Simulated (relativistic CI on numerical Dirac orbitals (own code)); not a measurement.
# Bk³¹⁺: sensitivity of the levels to the model

Base calculation: Dirac-Coulomb-Breit CI, separate exchange-only KLI orbitals for each configuration, model QED (radiative potential, 1s self-energy scaled to tabulated hydrogen-like ionisation energies), unscaled Slater integrals.

CI space (outside the closed core [Kr] 4d10): 4f¹⁴5s²5p⁴, 4f¹⁴5s5p⁵, 4f¹⁴5s²5p³5d, 4f¹⁴5p⁶, 4f¹⁴5s5p⁴5d, 4f¹⁴5s²5p³5f, 4f¹⁴5s²5p³5g, 4f¹⁴5s5p⁴5f, 4f¹³5s²5p⁵, 4f¹⁴5p⁵5d, 4f¹⁴5s5p³5d². Double excitations out of closed p, d and f shells are left out; levels of such configurations are missing from the list, as are those of other unlisted configurations, and high levels can miss mixing partners.

The lowest level and the first level of each name with at least 55 % of one term (blank where a level has no safe partner in the second run):

| Level | Base (cm⁻¹) | Shift (cm⁻¹) |
| --- | --- | --- |
| 4f¹⁴5s²5p⁴ ³P2 | 0 | 0 |
| 4f¹⁴5s²5p⁴ ¹S0 | 56440 |  |
| 4f¹⁴5s²5p⁴ ³P1 | 774372 | -774372 |
| 4f¹⁴5s²5p⁴ ¹D2 | 799380 | -762003 |
| 4f¹⁴5s²5p³5d ³P°0 | 962983 |  |
| 4f¹⁴5s5p⁵ ³P°2 | 1411653 | -914546 |
| 4f¹⁴5s²5p⁴ ³P0 | 1596171 |  |
| 4f¹⁴5s²5p³5d ³G°5 | 1877406 | -964752 |
| 4f¹⁴5s5p⁵ ³P°0 | 2200316 | -1703209 |
| 4f¹⁴5s5p⁴5d ³D1 | 2438668 |  |
| 4f¹⁴5s5p⁴5d ³P0 | 2443672 |  |
| 4f¹⁴5s5p⁴5d ⁵F5 | 2487987 | -1129944 |

At this charge energies of transitions that change n are usually good to better than 1 %, and those within a shell (Δn = 0) to a few per cent.

Q: One thing was changed in a second run, which moved the levels as shown. Which?
A. Breit term removed
B. non-relativistic limit
C. configuration mixing switched off
D. QED terms removed

A: B. Non-relativistic limit. Without relativity the fine structure collapses and s electrons lose their extra binding.

LS names give the leading component of a level, which can be under half, so a name can repeat, a term be missing and a line seem to break the LS rules.

Cost: of two timed runs behind this, the shorter needed 0.62 s of wall time and the longer 1.1 s, on one thread of Arm Neoverse V1. The hosts were shared with other jobs.
